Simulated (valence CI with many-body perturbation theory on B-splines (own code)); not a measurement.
## Energy levels of Ra³⁷⁺

Computed by configuration interaction combined with many-body perturbation theory (CI+MBPT): five valence electrons over a frozen Dirac-Fock core [Kr] 4d10, radial functions for each j: 7 s, 7 p, 7 d, 7 f, 4 g, 2 h, with the one-electron correlation potential Σ1 (screened to all orders), the two-electron term Σ2, the three-electron term Σ3, Breit, model QED; selected single and double excitations, second order for the rest, scaled by the run's own slope (own B-spline code, finite nucleus).

The last digits are not significant, and no measured levels were compared; by estimate large intervals hold to a few tenths of a per cent, small ones and those within an open d or f shell to about a per cent. Among the levels kept, up to 960 cm⁻¹ of a level comes from second order outside the variational space, and about a tenth of that is noise between levels of different J, which matters for small intervals. Only levels of the ground parity were solved; by the run's estimate the other parity begins above the list, which can be wrong where configurations are misplaced.

Levels 91 to 135 of 194, with energies above the lowest level, (4f5/2^5) J=5/2. "Leading %" is the weight of the configuration and term that name the level; weights of strongly mixed levels are sums over their largest components and can fall short. In the jj column 3d3/2^4 stands for four electrons in 3d with j = 3/2. Lifetimes count E1, E2, E3, M1 and M2 decay at the calculated energies, and are blank where another channel may lead or the interval is too uncertain; long ones can be off by a factor of two.

| No. | Configuration | Term | J | E (cm⁻¹) | Leading % | Leading jj | Lifetime | g |
| --- | --- | --- | --- | --- | --- | --- | --- | --- |
| 91 | 4f⁵ | ²F° | 7/2 | 307260 | 42 | 4f5/2^2 4f7/2^3 (81 %) | 87.1 μs | 1.113 |
| 92 | 4f⁵ | ⁴K° | 13/2 | 310440 | 27 | 4f5/2^2 4f7/2^3 (72 %) | 92.6 μs | 1.062 |
| 93 | 4f⁵ | ²I° | 11/2 | 310680 | 34 | 4f5/2^2 4f7/2^3 (53 %) |  | 1.052 |
| 94 | 4f⁵ | ⁴H° | 9/2 | 314670 | 45 | 4f5/2^3 4f7/2^2 (73 %) | 143 μs | 1.058 |
| 95 | 4f⁵ | ²H° | 11/2 | 316130 | 41 | 4f5/2^2 4f7/2^3 (67 %) |  | 1.059 |
| 96 | 4f⁵ | ²L° | 17/2 | 317960 | 91 | 4f5/2^2 4f7/2^3 (84 %) | 150 μs | 1.052 |
| 97 | 4f⁵ | ⁴F° | 5/2 | 318160 | 25 | 4f5/2^2 4f7/2^3 (57 %) | 60.8 μs | 1.042 |
| 98 | 4f⁵ | ⁴I° | 15/2 | 320550 | 24 | 4f5/2 4f7/2^4 (51 %) | 35.6 μs | 1.092 |
| 99 | 4f⁵ | ⁴D° | 1/2 | 321670 | 64 | 4f5/2^2 4f7/2^3 (49 %) | 95.0 μs | 0.662 |
| 100 | 4f⁵ | ²F° | 5/2 | 322460 | 34 | 4f5/2^2 4f7/2^3 (66 %) | 87.6 μs | 1.042 |
| 101 | 4f⁵ | ⁴I° | 9/2 | 323030 | 32 | 4f5/2^2 4f7/2^3 (46 %) | 38.8 μs | 0.977 |
| 102 | 4f⁵ | ²I° | 13/2 | 326510 | 54 | 4f5/2^2 4f7/2^3 (52 %) | 95.3 μs | 1.079 |
| 103 | 4f⁵ | ⁴D° | 3/2 | 328540 | 25 | 4f5/2^2 4f7/2^3 (55 %) | 79.2 μs | 1.077 |
| 104 | 4f⁵ | ⁴D° | 7/2 | 329390 | 27 | 4f5/2^3 4f7/2^2 (49 %) | 84.5 μs | 1.157 |
| 105 | 4f⁵ | ²K° | 13/2 | 329960 | 29 | 4f5/2 4f7/2^4 (64 %) | 26.4 μs | 1.046 |
| 106 | 4f⁵ | ²I° | 11/2 | 330050 | 40 | 4f5/2^2 4f7/2^3 (60 %) |  | 1.057 |
| 107 | 4f⁵ | ⁴D° | 5/2 | 332260 | 23 | 4f5/2^2 4f7/2^3 (50 %) | 70.3 μs | 1.159 |
| 108 | 4f⁵ | ²H° | 9/2 | 332760 | 47 | 4f5/2^2 4f7/2^3 (79 %) | 64.7 μs | 0.974 |
| 109 | 4f⁵ | ²G° | 7/2 | 340960 | 24 | 4f5/2^2 4f7/2^3 (50 %) | 71.6 μs | 1.090 |
| 110 | 4f⁵ | ⁴P° | 1/2 | 341310 | 37 | 4f5/2 4f7/2^4 (51 %) | 40.9 μs | 1.165 |
| 111 | 4f⁵ | ⁴F° | 7/2 | 341430 | 25 | 4f5/2^2 4f7/2^3 (62 %) | 50.3 μs | 1.070 |
| 112 | 4f⁵ | ²I° | 11/2 | 341990 | 24 | 4f5/2^2 4f7/2^3 (50 %) |  | 1.048 |
| 113 | 4f⁵ | ⁴K° | 17/2 | 342510 | 31 | 4f5/2 4f7/2^4 (71 %) | 53.0 μs | 1.067 |
| 114 | 4f⁵ | ²K° | 15/2 | 343270 | 70 | 4f5/2^2 4f7/2^3 (71 %) | 67.3 μs | 1.058 |
| 115 | 4f⁵ | ²H° | 9/2 | 345670 | 32 | 4f5/2^3 4f7/2^2 (59 %) | 89.2 μs | 1.049 |
| 116 | 4f⁵ | ⁴H° | 13/2 | 348340 | 32 | 4f5/2^2 4f7/2^3 (76 %) | 42.1 μs | 1.069 |
| 117 | 4f⁵ | ²H° | 9/2 | 352410 | 20 | 4f5/2 4f7/2^4 (55 %) | 34.6 μs | 1.074 |
| 118 | 4f⁵ | ⁴H° | 7/2 | 352480 | 24 | 4f5/2 4f7/2^4 (74 %) | 24.3 μs | 0.978 |
| 119 | 4f⁵ | ²D° | 3/2 | 353460 | 39 | 4f5/2^2 4f7/2^3 (65 %) | 136 μs | 0.988 |
| 120 | 4f⁵ | ²M° | 19/2 | 355870 | 51 | 4f5/2 4f7/2^4 (95 %) | 50.7 μs | 1.065 |
| 121 | 4f⁵ | ⁴K° | 17/2 | 356110 | 45 | 4f5/2^2 4f7/2^3 (68 %) | 76.0 μs | 1.057 |
| 122 | 4f⁵ | ⁴F° | 5/2 | 356810 | 29 | 4f5/2 4f7/2^4 (61 %) | 34.3 μs | 1.189 |
| 123 | 4f⁵ | ²F° | 7/2 | 358200 | 43 | 4f5/2^2 4f7/2^3 (52 %) | 63.6 μs | 1.098 |
| 124 | 4f⁵ | ²N° | 21/2 | 358860 | 54 | 4f5/2 4f7/2^4 (94 %) | 47.6 μs | 1.038 |
| 125 | 4f⁵ | ²G° | 9/2 | 364060 | 34 | 4f5/2^2 4f7/2^3 (63 %) | 48.2 μs | 1.087 |
| 126 | 4f⁵ | ²I° | 13/2 | 364490 | 44 | 4f5/2^2 4f7/2^3 (74 %) |  | 1.030 |
| 127 | 4f⁵ | ²H° | 11/2 | 364960 | 34 | 4f5/2 4f7/2^4 (48 %) |  | 1.078 |
| 128 | 4f⁵ | ²P° | 1/2 | 365160 | 60 | 4f5/2^2 4f7/2^3 (56 %) |  | 0.690 |
| 129 | 4f⁵ | ²M° | 19/2 | 367120 | 98 | 4f5/2^2 4f7/2^3 (95 %) | 161 μs | 1.046 |
| 130 | 4f⁵ | ²F° | 5/2 | 370110 | 40 | 4f5/2 4f7/2^4 (43 %) | 31.0 μs | 1.070 |
| 131 | 4f⁵ | ²K° | 15/2 | 371350 | 71 | 4f5/2^2 4f7/2^3 (69 %) | 110 μs | 1.078 |
| 132 | 4f⁵ | ²H° | 11/2 | 372690 | 42 | 4f5/2^2 4f7/2^3 (71 %) |  | 1.058 |
| 133 | 4f⁵ | ⁴D° | 3/2 | 373710 | 44 | 4f5/2^2 4f7/2^3 (88 %) | 39.5 μs | 0.867 |
| 134 | 4f⁵ | ⁴F° | 9/2 | 373970 | 46 | 4f5/2^2 4f7/2^3 (77 %) | 54.7 μs | 1.145 |
| 135 | 4f⁵ | ²I° | 13/2 | 378950 | 49 | 4f5/2 4f7/2^4 (83 %) |  | 1.074 |

Where two levels of one J and parity lie close, their mixing, g and order are uncertain.

Cost: the calculation behind this took 6.2 min of wall time on one thread of Intel Xeon at 2.3 GHz. The host was shared with other jobs.
